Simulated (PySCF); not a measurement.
water (H₂O), singlet, at a GFN2-xTB geometry; DF-MP2/aug-cc-pVDZ (PySCF).

Starting point, a job that works:

PySCF was given this input:
```python
from pyscf import gto, scf, mp

mol = gto.M(
    atom='''
O     0.009570    0.002064    0.113389
H    -0.055794    0.763622   -0.466128
H    -0.020764   -0.780134   -0.440983
''',
    basis='aug-cc-pvdz',
    charge=0,
    spin=0,
    verbose=4,
)

mf = scf.RHF(mol)
mf = mf.density_fit(auxbasis='def2-universal-jkfit')
mf.kernel()

pt = mp.MP2(mf, frozen=1)
pt.kernel()
print('E(MP2) = %.10f' % pt.e_tot)
```

It converges to -76.26055 Eh.

Edit:
```diff
-pt = mp.MP2(mf, frozen=1)
-pt.kernel()
+pt = mp.MP2(mf)
+pt.kernel(1)
 print('E(MP2) = %.10f' % pt.e_tot)
```

Task: What happens when this is run?

Result: The core count was passed to kernel() in place of the constructor. The run ends without an error, but with the wrong result: -76.26304 Eh against -76.26055 Eh for the correct input (-1.56 kcal/mol). Signs: MP2 correlation energy -0.2218 Eh in place of -0.2193 Eh.

Edit:
```diff
-pt = mp.MP2(mf, frozen=1)
+pt = mp.MP2(mf, frozen=[1])
 pt.kernel()
```

Task: What does the program do after this edit?

Result: The frozen orbitals were listed from 1, but PySCF counts from 0. The run ends without an error, but with the wrong result: -76.20172 Eh against -76.26055 Eh for the correct input (36.92 kcal/mol). Signs: MP2 correlation energy -0.1605 Eh in place of -0.2193 Eh.

Edit:
```diff
-pt = mp.MP2(mf, frozen=1)
+pt = mp.MP2(mf)
 pt.kernel()
+pt.frozen = 1
 print('E(MP2) = %.10f' % pt.e_tot)
```

Task: Predict the outcome of the edited job.

Result: frozen was set behind kernel(). The run ends without an error, but with the wrong result: -76.26304 Eh against -76.26055 Eh for the correct input (-1.56 kcal/mol). Signs: MP2 correlation energy -0.2218 Eh in place of -0.2193 Eh.

Edit:
```diff
-pt = mp.MP2(mf, frozen=1)
+pt = mf.MP2(frozen=1)
 pt.kernel()
```

Task: Predict the outcome of the edited job.

Result: frozen was passed through mf.MP2(...) on a density-fitted mean field. The run ends without an error, but with the wrong result: -76.26304 Eh against -76.26055 Eh for the correct input (-1.56 kcal/mol). Signs: MP2 correlation energy -0.2218 Eh in place of -0.2193 Eh.
